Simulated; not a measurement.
Species: No+. Configuration: [Rn] 5f11 6d1 7s2 7p1 (not the ground configuration). Calculated with a radial shooting solver on a logarithmic mesh with Libxc functionals: scalar-relativistic Kohn-Sham, r2SCAN, spin-polarised, spherical densities, finite nucleus; open shells are filled with parallel spins first (spin-orbit coupling, left out, can overturn this in heavy ions); meta-GGA in the generalised Kohn-Sham scheme; Fermi nuclear charge, rms radius 5.9 fm (estimated from 0.836 A^(1/3) + 0.57 fm).

Normalised radial functions P(r) = r R(r), r in bohr:

r          6d down    7p up
0.0004924   0.0000   0.0004
0.0007957   0.0000   0.0009
0.001296    0.0000   0.0018
0.002095    0.0001   0.0038
0.003385    0.0003   0.0079
0.005471    0.0012   0.0157
0.008913    0.0040   0.0298
0.0144      0.0129   0.0496
0.02328     0.0371   0.0651
0.03792     0.0906   0.0456
0.06128     0.1571  -0.0331
0.09904     0.1299  -0.0880
0.16       -0.0997   0.0344
0.2607     -0.2088   0.1064
0.4214      0.1876  -0.1384
0.6809      0.2749  -0.0392
1.109      -0.3847   0.2865
1.793      -0.7455  -0.0322
2.897      -0.5025  -0.5425
4.682      -0.1506  -0.4686
7.627      -0.0130  -0.1096
12.33      -0.0002  -0.0054

6d down (empty): eigenvalue -12.337 eV, 3 radial nodes at r = 0.135, 0.350, 0.859 bohr, <r> = 2.23 bohr, 90 % of the charge inside 3.39 bohr. 7p up: eigenvalue -8.195 eV, 5 radial nodes at r = 0.0517, 0.146, 0.330, 0.714, 1.75 bohr, <r> = 3.90 bohr, 90 % of the charge inside 5.60 bohr.

The run behind this took 0.47 s on one thread (processor not recorded).
